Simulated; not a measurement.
All-electron atom: Mt in [Rn] 5f14 6d7.25 7s1.75 (fractional occupations, a model configuration). Calculated with a radial shooting solver on a logarithmic mesh with Libxc functionals: scalar-relativistic Kohn-Sham, BLYP, spin-polarised, spherical densities, finite nucleus; open shells are filled with parallel spins first (spin-orbit coupling, left out, can overturn this in heavy ions); Fermi nuclear charge, rms radius 6.02 fm (estimated from 0.836 A^(1/3) + 0.57 fm).

Normalised radial functions P(r) = r R(r), r in bohr:

r,5f down
0.001382,0.0000
0.001622,0.0000
0.001903,0.0000
0.002216,0.0000
0.0026,0.0000
0.003027,0.0000
0.003552,0.0000
0.004168,0.0000
0.004853,0.0000
0.005695,0.0001
0.006683,0.0001
0.00778,0.0002
0.00913,0.0003
0.01063,0.0006
0.01247,0.0010
0.01464,0.0018
0.01704,0.0031
0.02,0.0053
0.02328,0.0087
0.02732,0.0146
0.03206,0.0242
0.03732,0.0384
0.0438,0.0611
0.05139,0.0951
0.05983,0.1410
0.07021,0.2068
0.08174,0.2876
0.09592,0.3902
0.1126,0.5034
0.131,0.6067
0.1538,0.6876
0.1805,0.7098
0.2101,0.6484
0.2465,0.4758
0.287,0.2082
0.3368,-0.1573
0.3953,-0.5548
0.4601,-0.8968
0.54,-1.1529
0.6286,-1.2591
0.7377,-1.2241
0.8657,-1.0712
1.008,-0.8636
1.183,-0.6297
1.388,-0.4193
1.616,-0.2615
1.896,-0.1449
2.207,-0.0752
2.59,-0.0338
3.04,-0.0134
3.539,-0.0049
4.153,-0.0014
4.873,-0.0003
5.673,-0.0001
6.658,0.0000
7.751,0.0000
9.096,0.0000

5f down: eigenvalue -49.125 eV, 1 radial node at r = 0.315 bohr, <r> = 0.774 bohr, 90 % of the charge inside 1.18 bohr.

Cost: the calculation behind this needed 0.36 s of wall time on one thread of Arm Neoverse V2. The host was shared with other jobs.
